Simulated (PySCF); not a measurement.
Isomers of C7H11F3O.

All values: PBE0/pcSseg-1 (PySCF) at GFN2-xTB geometries, gas phase, one conformer each.

(1) Rank by dipole moment, highest first.
A. `[CH3:1][CH:2]([CH3:3])[C:4]1([O:5][C:6]([F:7])([F:8])[F:9])[CH2:10][CH2:11]1` with C1–C2–C4–O5 63°, C2–C4–O5–C6 -118°
B. `[F:1][CH2:2][C@@H:3]1[CH2:4][O:5][CH2:6][C@H:7]([CH:8]([F:9])[F:10])[CH2:11]1` with F1–C2–C3–C4 -176°, C6–C7–C8–F9 62°, C2–C3–C4–O5 180°, C3–C4–O5–C6 61°, C4–O5–C6–C7 -61°, O5–C6–C7–C8 180°
C. `[CH2:1]=[C:2]([O:3][C:4]([F:5])([F:6])[F:7])[C:8]([CH3:9])([CH3:10])[CH3:11]` with C1–C2–O3–C4 1°
D. `[CH3:1][CH:2]([CH3:3])[C@@H:4]([F:5])[C@:6]([CH3:7])([F:8])[C:9](=[O:10])[F:11]` with C1–C2–C4–F5 55°, C2–C4–C6–C7 -168°, C4–C6–C9–O10 -78°
E. `[CH3:1][C:2]([CH3:3])([CH3:4])[O:5][CH2:6][C:7]([F:8])=[C:9]([F:10])[F:11]` with C2–O5–C6–C7 75°, O5–C6–C7–F8 -118°

(2) Rank by the lowest Hirshfeld charge on any atom, highest value first.
A. `[CH3:1][C@@H:2]1[CH2:3][CH2:4][CH2:5][C@@H:6]1[O:7][C:8]([F:9])([F:10])[F:11]` with C5–C6–O7–C8 98°, C1–C2–C3–C4 -167°, C2–C3–C4–C5 37°, C3–C4–C5–C6 -17°, C4–C5–C6–O7 108°
B. `[CH3:1][C:2]([CH3:3])([CH3:4])[O:5][CH2:6][C:7]([F:8])=[C:9]([F:10])[F:11]` with C2–O5–C6–C7 75°, O5–C6–C7–F8 -118°
C. `[F:1][C:2]([F:3])([F:4])[CH2:5][CH2:6][C@H:7]1[CH2:8][CH2:9][O:10][CH2:11]1` with C2–C5–C6–C7 177°, C5–C6–C7–C8 68°, C6–C7–C8–C9 148°, C7–C8–C9–O10 -7°, C8–C9–O10–C11 -18°, C9–O10–C11–C7 36°
D. `[CH3:1][CH:2]([CH3:3])[C@@H:4]([F:5])[C@:6]([CH3:7])([F:8])[C:9](=[O:10])[F:11]` with C1–C2–C4–F5 55°, C2–C4–C6–C7 -168°, C4–C6–C9–O10 -78°

(3) Rank by HOMO energy, highest first.
A. `[CH2:1]=[CH:2][O:3][C@H:4]([CH2:5][CH3:6])[CH2:7][C:8]([F:9])([F:10])[F:11]` with C1–C2–O3–C4 -1°, C2–O3–C4–C5 -159°, O3–C4–C5–C6 69°, O3–C4–C7–C8 -156°
B. `[CH3:1][CH2:2][O:3][C@@H:4]([CH2:5][CH3:6])[C:7]([F:8])=[C:9]([F:10])[F:11]` with C1–C2–O3–C4 173°, C2–O3–C4–C5 163°, O3–C4–C5–C6 60°, O3–C4–C7–F8 157°
C. `[CH3:1][C@@H:2]1[CH2:3][CH2:4][CH2:5][C@@H:6]1[O:7][C:8]([F:9])([F:10])[F:11]` with C5–C6–O7–C8 98°, C1–C2–C3–C4 -167°, C2–C3–C4–C5 37°, C3–C4–C5–C6 -17°, C4–C5–C6–O7 108°
D. `[CH2:1]=[C:2]([O:3][C:4]([F:5])([F:6])[F:7])[C:8]([CH3:9])([CH3:10])[CH3:11]` with C1–C2–O3–C4 1°
E. `[CH3:1][CH:2]([CH3:3])[C:4]1([O:5][C:6]([F:7])([F:8])[F:9])[CH2:10][CH2:11]1` with C1–C2–C4–O5 63°, C2–C4–O5–C6 -118°

Answers

(1) A (2.98 D), C (2.78 D), D (2.36 D), E (1.76 D), B (1.51 D).

(2) A (-0.124 e), B (-0.135 e), C (-0.159 e), D (-0.206 e).

(3) A (-7.03 eV), B (-7.26 eV), D (-7.67 eV), E (-8.34 eV), C (-8.97 eV).

All values together:

```csv
SMILES,μ (D),HOMO (eV),LUMO (eV),lowest IAO charge (e),highest IAO charge (e),lowest Hirshfeld charge (e),highest Hirshfeld charge (e)
C[C@@H]1CCC[C@@H]1OC(F)(F)F,3.09,-8.97,1.03,-0.421 (C),+0.945 (C),-0.124 (C),+0.310 (C)
CC(C)C1(OC(F)(F)F)CC1,2.98,-8.34,1.12,-0.422 (C),+0.944 (C),-0.127 (C),+0.315 (C)
CC(C)[C@@H](F)[C@](C)(F)C(=O)F,2.36,-9.07,-0.89,-0.431 (C),+0.597 (C),-0.206 (O),+0.236 (C)
FC(F)(F)CC[C@H]1CCOC1,1.53,-7.34,1.09,-0.405 (O),+0.810 (C),-0.159 (O),+0.262 (C)
C=C(OC(F)(F)F)C(C)(C)C,2.78,-7.67,0.18,-0.417 (C),+0.950 (C),-0.136 (C),+0.318 (C)
CCO[C@@H](CC)C(F)=C(F)F,1.79,-7.26,0.58,-0.424 (C),+0.498 (C),-0.127 (C),+0.148 (C)
FC[C@@H]1COC[C@H](C(F)F)C1,1.51,-7.59,1.36,-0.389 (O),+0.447 (C),-0.143 (O),+0.152 (C)
C=CO[C@H](CC)CC(F)(F)F,1.48,-7.03,0.69,-0.429 (C),+0.808 (C),-0.150 (C),+0.265 (C)
CC(C)(C)OCC(F)=C(F)F,1.76,-7.29,0.27,-0.439 (C),+0.513 (C),-0.135 (C/O),+0.152 (C)
```

Conformers: `[CH3:1][C@@H:2]1[CH2:3][CH2:4][CH2:5][C@@H:6]1[O:7][C:8]([F:9])([F:10])[F:11]` with C5–C6–O7–C8 98°, C1–C2–C3–C4 -167°, C2–C3–C4–C5 37°, C3–C4–C5–C6 -17°, C4–C5–C6–O7 108°; `[CH3:1][CH:2]([CH3:3])[C:4]1([O:5][C:6]([F:7])([F:8])[F:9])[CH2:10][CH2:11]1` with C1–C2–C4–O5 63°, C2–C4–O5–C6 -118°; `[CH3:1][CH:2]([CH3:3])[C@@H:4]([F:5])[C@:6]([CH3:7])([F:8])[C:9](=[O:10])[F:11]` with C1–C2–C4–F5 55°, C2–C4–C6–C7 -168°, C4–C6–C9–O10 -78°; `[F:1][C:2]([F:3])([F:4])[CH2:5][CH2:6][C@H:7]1[CH2:8][CH2:9][O:10][CH2:11]1` with C2–C5–C6–C7 177°, C5–C6–C7–C8 68°, C6–C7–C8–C9 148°, C7–C8–C9–O10 -7°, C8–C9–O10–C11 -18°, C9–O10–C11–C7 36°; `[CH2:1]=[C:2]([O:3][C:4]([F:5])([F:6])[F:7])[C:8]([CH3:9])([CH3:10])[CH3:11]` with C1–C2–O3–C4 1°; `[CH3:1][CH2:2][O:3][C@@H:4]([CH2:5][CH3:6])[C:7]([F:8])=[C:9]([F:10])[F:11]` with C1–C2–O3–C4 173°, C2–O3–C4–C5 163°, O3–C4–C5–C6 60°, O3–C4–C7–F8 157°; `[F:1][CH2:2][C@@H:3]1[CH2:4][O:5][CH2:6][C@H:7]([CH:8]([F:9])[F:10])[CH2:11]1` with F1–C2–C3–C4 -176°, C6–C7–C8–F9 62°, C2–C3–C4–O5 180°, C3–C4–O5–C6 61°, C4–O5–C6–C7 -61°, O5–C6–C7–C8 180°; `[CH2:1]=[CH:2][O:3][C@H:4]([CH2:5][CH3:6])[CH2:7][C:8]([F:9])([F:10])[F:11]` with C1–C2–O3–C4 -1°, C2–O3–C4–C5 -159°, O3–C4–C5–C6 69°, O3–C4–C7–C8 -156°; `[CH3:1][C:2]([CH3:3])([CH3:4])[O:5][CH2:6][C:7]([F:8])=[C:9]([F:10])[F:11]` with C2–O5–C6–C7 75°, O5–C6–C7–F8 -118°.

Run times: 9 timed runs behind this (PBE0/pcSseg-1 NMR shielding; inputs of 22 atoms) took 48 s to 2.2 min of wall time each (median 57 s), on one thread of AMD EPYC or Arm Neoverse V1 (where recorded). Some hosts were shared, so the times are rough.
